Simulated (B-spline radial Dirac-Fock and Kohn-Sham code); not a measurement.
## Form factor and incoherent scattering function of Cf³¹⁺

System: californium as Cf³¹⁺ in the configuration [Kr] 4d10 4f14 5s2 5p5.

These are calculated numbers from an atomic code on a B-spline grid; the model is configuration-average Dirac-Fock orbitals. f₀ is the Fourier transform of the spherical electron density, S the Waller-Hartree incoherent function, and s = sin θ/λ.

| s (Å⁻¹) | f₀ | S |
| --- | --- | --- |
| 0 | 67.000 | 0.000 |
| 0.06 | 66.824 | 0.152 |
| 0.07 | 66.761 | 0.206 |
| 0.09 | 66.605 | 0.339 |
| 0.11 | 66.412 | 0.503 |
| 0.13 | 66.182 | 0.698 |
| 0.16 | 65.768 | 1.044 |
| 0.2 | 65.093 | 1.598 |
| 0.24 | 64.287 | 2.246 |
| 0.3 | 62.852 | 3.362 |
| 0.36 | 61.181 | 4.608 |
| 0.44 | 58.659 | 6.396 |
| 0.53 | 55.538 | 8.488 |
| 0.65 | 51.144 | 11.290 |
| 0.79 | 46.027 | 14.468 |
| 0.97 | 39.924 | 18.291 |
| 1.18 | 33.831 | 22.250 |
| 1.43 | 28.041 | 26.281 |
| 1.75 | 22.548 | 30.732 |
| 2.13 | 18.161 | 35.419 |
| 2.59 | 14.979 | 40.448 |
| 3.16 | 12.601 | 45.544 |
| 3.85 | 10.308 | 49.953 |

f₀ starts at the number of electrons, 67, and has fallen to half at s ≈ 1.19 Å⁻¹. The sum of ⟨r²⟩ over the electrons is 6.648 bohr².
